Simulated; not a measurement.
```yaml
crystal:
  periodic: [false, false, false]
  atoms:
    - {symbol: In, position_ang: [0.197209, -0.189101, -2.164977]}
    - {symbol: O, position_ang: [0.284449, -0.261675, 0.603659]}
    - {symbol: C, position_ang: [-1.166263, -0.435066, 0.802569]}
    - {symbol: C, position_ang: [1.016521, 0.761194, 0.878798]}
    - {symbol: H, position_ang: [-1.420283, -1.056598, 0.180850]}
    - {symbol: H, position_ang: [-1.786544, 0.599605, 1.071347]}
    - {symbol: H, position_ang: [-0.753429, -0.701906, 2.298371]}
    - {symbol: H, position_ang: [0.597055, 1.995759, 0.955962]}
    - {symbol: H, position_ang: [1.111922, 0.437789, 1.780495]}
    - {symbol: H, position_ang: [1.769045, 0.892783, 0.672494]}
    - {symbol: H, position_ang: [2.137320, -0.260625, -2.116176]}
    - {symbol: H, position_ang: [-0.716269, 0.934527, -1.965298]}
    - {symbol: H, position_ang: [-0.765535, -1.983483, -2.143035]}
basis:
  gaussian: {orbitals: def2-mTZVPP}
hamiltonian: {xc: {name: r2SCAN50}, dispersion: d3bj}
scf: {lower_state_search: light}
output: {forces: true}
```

```sh
$ dft run in.yaml --threads 4 --pin off --events-out ev --progress --plain --max-ram 3916MiB
```

It prints (some lines left out):

```
Warning: the engine holds no damping parameters fitted to this dispersion correction and functional, so the run takes those fitted to r2scan50 beside the three-body term, which d3bj leaves out (hamiltonian.dispersion, under Limitations)
Functional definition: r2SCAN50
1425 factors; integrals over basis functions are off by at most 1.5e-3 eV
mean field evaluation 1: about -9423.7800 eV, gradient 4.3e1 eV
mean field evaluation 2: about -9423.7136 eV, gradient 4.6e1 eV
mean field evaluation 4: about -9427.8956 eV, gradient 2.0e0 eV
mean field evaluation 8: about -9427.9062 eV, gradient 1.4e-1 eV
mean field evaluation 16: about -9427.9062 eV, gradient 2.9e-5 eV
mean field -9427.90621286 eV, -346.4691628583 hartree, gradient 2.9e-5 eV, S^2 0.000000; 0 other end points of the search recorded, 0 dependent functions left out
reference -9427.90622742 eV, -346.4691633934 hartree; 25, 25 occupied and 118, 118 virtual orbitals, 1425 factors
Total energy: -9428.00528908 eV, -346.4728038421 hartree
Atom 0 at     0.197209    -0.189101    -2.164977 Å, force     4.224150    -6.242057     0.388077 eV/Å
Atom 1 at     0.284449    -0.261675     0.603659 Å, force    -5.040454    -4.165071    -8.062223 eV/Å
Atom 2 at    -1.166263    -0.435066     0.802569 Å, force     6.551764    10.521418    13.573573 eV/Å
Atom 3 at     1.016521     0.761194     0.878798 Å, force   -23.677344     4.600129     8.033387 eV/Å
Atom 4 at    -1.420283    -1.056598     0.180850 Å, force    -3.374539    -7.031461    -5.924102 eV/Å
Atom 5 at    -1.786544     0.599605     1.071347 Å, force     1.885374    -3.060179    -1.726118 eV/Å
Atom 6 at    -0.753429    -0.701906     2.298371 Å, force    -2.685931    -0.271192    -3.890738 eV/Å
Atom 7 at     0.597055     1.995759     0.955962 Å, force     0.338947    -3.905230    -0.576755 eV/Å
Atom 8 at     1.111922     0.437789     1.780495 Å, force     1.719473     0.599069     7.564075 eV/Å
Atom 9 at     1.769045     0.892783     0.672494 Å, force    24.183600     2.744973    -9.295426 eV/Å
Atom 10 at     2.137320    -0.260625    -2.116176 Å, force    -2.013785     0.108435    -0.306979 eV/Å
Atom 11 at    -0.716269     0.934527    -1.965298 Å, force    -3.203931     4.301337     0.429153 eV/Å
Atom 12 at    -0.765535    -1.983483    -2.143035 Å, force     1.092676     1.799828    -0.205925 eV/Å
Dipole moment:    -0.177881     0.456933     0.177574 e Å
```

It took 3.2 s on 4 threads of Intel Xeon on a shared host.

In the def2 sets In takes a core potential; there is no spin–orbit coupling.
